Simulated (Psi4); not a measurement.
C$_{7}$H$_{8}$CuN, charge +1, doublet, at the geometry of the source list (the multiplicity is a formal guess), with bond 15-12 at 1.3 times its length; HF/STO-3G in Psi4.

The Psi4 input:
```
memory 2 GB

molecule {
1 2
  Cu   -0.15700000   -0.05940000   -0.22970000
  C    -2.08770000   -0.64720000   -0.99490000
  C    -1.12710000   -1.60180000   -1.39060000
  C    -0.17370000   -0.95050000   -2.20060000
  C    -0.54490000    0.40630000   -2.30600000
  C    -1.72780000    0.59380000   -1.56120000
  H    -2.98270000   -0.84810000   -0.42900000
  H    -1.16110000   -2.65790000   -1.17820000
  H     0.64870000   -1.42200000   -2.71350000
  H    -0.05480000    1.14980000   -2.91310000
  H    -2.29980000    1.50530000   -1.50130000
  C     2.20380000    0.85620000    3.28850000
  N     1.44550000    0.56290000    2.16050000
  C     0.81160000    0.31330000    1.21620000
  H     2.10890000    2.24252000    3.57593000
  H     3.24720000    0.59390000    3.10520000
  H     1.82920000    0.28290000    4.13840000
}

set basis sto-3g
set reference uhf
set guess sadno

energy('scf')
print_variables()
```

Task: What does Psi4 print? Leave out banner, timings and long lists.

Result: 
```
   => Loading Basis Set <=

    Name: STO-3G
    Role: ORBITAL
    Keyword: BASIS

         ---------------------------------------------------------
                                   SCF
               by Justin Turney, Rob Parrish, Andy Simmonett
                          and Daniel G. A. Smith
                              UHF Reference
         ---------------------------------------------------------

  ==> Geometry <==

    Molecular point group: c1
    Full point group: C1

    Geometry (in Angstrom), charge = 1, multiplicity = 2:

       Center              X                  Y                   Z               Mass
    ------------   -----------------  -----------------  -----------------  -----------------
         CU          -0.038404656944    -0.015839938246    -0.055235080763    62.929597720000
         C           -1.969104656944    -0.603639938246    -0.820435080763    12.000000000000
         C           -1.008504656944    -1.558239938246    -1.216135080763    12.000000000000
         C           -0.055104656944    -0.906939938246    -2.026135080763    12.000000000000
         C           -0.426304656944     0.449860061754    -2.131535080763    12.000000000000
         C           -1.609204656944     0.637360061754    -1.386735080763    12.000000000000
         H           -2.864104656944    -0.804539938246    -0.254535080763     1.007825032230
         H           -1.042504656944    -2.614339938246    -1.003735080763     1.007825032230
         H            0.767295343056    -1.378439938246    -2.539035080763     1.007825032230
         H            0.063795343056     1.193360061754    -2.738635080763     1.007825032230
         H           -2.181204656944     1.548860061754    -1.326835080763     1.007825032230
         C            2.322395343056     0.899760061754     3.462964919237    12.000000000000
         N            1.564095343056     0.606460061754     2.334964919237    14.003074004430
         C            0.930195343056     0.356860061754     1.390664919237    12.000000000000
         H            2.227495343056     2.286080061754     3.750394919237     1.007825032230
         H            3.365795343056     0.637460061754     3.279664919237     1.007825032230
         H            1.947795343056     0.326460061754     4.312864919237     1.007825032230

  Running in c1 symmetry.

  Rotational constants: A =      0.14481  B =      0.02338  C =      0.02335 [cm^-1]
  Rotational constants: A =   4341.22199  B =    700.84921  C =    700.13265 [MHz]
  Nuclear repulsion =  648.108493191408911

  Charge       = 1
  Multiplicity = 2
  Electrons    = 85
  Nalpha       = 43
  Nbeta        = 42

  ==> Algorithm <==

  SCF Algorithm Type is DF.
  DIIS enabled.
  MOM disabled.
  Fractional occupation disabled.
  Guess Type is SADNO.
  Energy threshold   = 1.00e-06
  Density threshold  = 1.00e-06
  Integral threshold = 1.00e-12

  ==> Primary Basis <==

  Basis Set: STO-3G
    Blend: STO-3G
    Number of shells: 40
    Number of basis functions: 66
    Number of Cartesian functions: 67
    Spherical Harmonics?: true
    Max angular momentum: 2

   => Loading Basis Set <=

    Name: (STO-3G AUX)
    Role: JKFIT
    Keyword: DF_BASIS_SCF

  ==> Integral Setup <==

  SCF_SUBTYPE=INCORE selected. In-core MEM_DF algorithm will be used.
  Using in-core AOs.

  ==> MemDFJK: Density-Fitted J/K Matrices <==

    J tasked:                   Yes
    K tasked:                   Yes
    wK tasked:                   No
    Algorithm:                 Core
    Schwarz Cutoff:           1E-12
    Mask sparsity (%):       5.5096
    Fitting Condition:        1E-10

   => Auxiliary Basis Set <=

  Basis Set: (STO-3G AUX)
    Blend: DEF2-UNIVERSAL-JKFIT
    Number of shells: 306
    Number of basis functions: 1010
    Number of Cartesian functions: 1253
    Spherical Harmonics?: true
    Max angular momentum: 6

  Minimum eigenvalue in the overlap matrix is 1.4681059840E-01.
[...]
   @DF-UHF iter  68: -1940.27705842724799   -3.27668e-08   1.98502e-06 DIIS
   @DF-UHF iter  69: -1940.27705833118239    9.60656e-08   1.85963e-06 DIIS
   @DF-UHF iter  70: -1940.27705828915850    4.20239e-08   1.83985e-06 DIIS
   @DF-UHF iter  71: -1940.27705829398519   -4.82669e-09   1.86170e-06 DIIS
   @DF-UHF iter  72: -1940.27705827180898    2.21762e-08   1.80950e-06 DIIS
   @DF-UHF iter  73: -1940.27705826519400    6.61498e-09   1.81320e-06 DIIS
   @DF-UHF iter  74: -1940.27705825705721    8.13679e-09   1.81018e-06 DIIS
   @DF-UHF iter  75: -1940.27705828403668   -2.69795e-08   1.81475e-06 DIIS
   @DF-UHF iter  76: -1940.27705829079559   -6.75891e-09   1.84969e-06 DIIS
   @DF-UHF iter  77: -1940.27705827625300    1.45426e-08   1.77058e-06 DIIS
   @DF-UHF iter  78: -1940.27705829670958   -2.04566e-08   1.76942e-06 DIIS
   @DF-UHF iter  79: -1940.27705832417018   -2.74606e-08   1.82594e-06 DIIS
   @DF-UHF iter  80: -1940.27705827679119    4.73790e-08   1.72320e-06 DIIS
   @DF-UHF iter  81: -1940.27705826327337    1.35178e-08   1.68222e-06 DIIS
   @DF-UHF iter  82: -1940.27705827633667   -1.30633e-08   1.69136e-06 DIIS
   @DF-UHF iter  83: -1940.27705826754004    8.79663e-09   1.66483e-06 DIIS
   @DF-UHF iter  84: -1940.27705826517058    2.36946e-09   1.65651e-06 DIIS
   @DF-UHF iter  85: -1940.27705826352008    1.65051e-09   1.64885e-06 DIIS
   @DF-UHF iter  86: -1940.27705828238732   -1.88672e-08   1.70064e-06 DIIS
   @DF-UHF iter  87: -1940.27705828360695   -1.21963e-09   1.56478e-06 DIIS
   @DF-UHF iter  88: -1940.27705830017521   -1.65683e-08   1.36191e-06 DIIS
   @DF-UHF iter  89: -1940.27705836440714   -6.42319e-08   1.31881e-06 DIIS
   @DF-UHF iter  90: -1940.27705838830548   -2.38983e-08   1.35194e-06 DIIS
   @DF-UHF iter  91: -1940.27705838167549    6.62999e-09   1.31496e-06 DIIS
   @DF-UHF iter  92: -1940.27705838482461   -3.14913e-09   1.30901e-06 DIIS
   @DF-UHF iter  93: -1940.27705837482858    9.99603e-09   1.30415e-06 DIIS
   @DF-UHF iter  94: -1940.27705837815301   -3.32443e-09   1.30317e-06 DIIS
   @DF-UHF iter  95: -1940.27705837905592   -9.02901e-10   1.32701e-06 DIIS
   @DF-UHF iter  96: -1940.27705837806820    9.87711e-10   1.22938e-06 DIIS
   @DF-UHF iter  97: -1940.27705839380519   -1.57370e-08   1.13512e-06 DIIS
   @DF-UHF iter  98: -1940.27705840101953   -7.21434e-09   1.05834e-06 DIIS
   @DF-UHF iter  99: -1940.27705840373847   -2.71893e-09   1.00710e-06 DIIS
   @DF-UHF iter 100: -1940.27705841236025   -8.62178e-09   1.01617e-06 DIIS

PsiException: Could not converge SCF iterations in 100 iterations.

  Failed to converge.

Traceback (most recent call last):
  File "psi4", line 375, in <module>
  File "<string>", line 39, in <module>
  File "site-packages/psi4/driver/driver.py", line 533, in energy
  File "site-packages/psi4/driver/procrouting/proc.py", line 2760, in run_scf
  File "site-packages/psi4/driver/procrouting/proc.py", line 2047, in scf_helper
  File "site-packages/psi4/driver/procrouting/scf_proc/scf_iterator.py", line 93, in scf_compute_energy
  File "site-packages/psi4/driver/procrouting/scf_proc/scf_iterator.py", line 86, in scf_compute_energy
  File "site-packages/psi4/driver/procrouting/scf_proc/scf_iterator.py", line 609, in scf_iterate

psi4.driver.p4util.exceptions.SCFConvergenceError: Could not converge SCF iterations in 100 iterations.

Printing out the relevant lines from the Psithon --> Python processed input file:
    """)
    core.IO.set_default_namespace("")
    core.set_global_option("BASIS", "sto-3g")
    core.set_global_option("REFERENCE", "uhf")
    core.set_global_option("GUESS", "sadno")
--> energy('scf')
    print_variables()

!-------------------------------------------------------!
!                                                       !
!  Could not converge SCF iterations in 100 iterations. !
!                                                       !
!-------------------------------------------------------!
```

The run did not converge; its last values are not results.
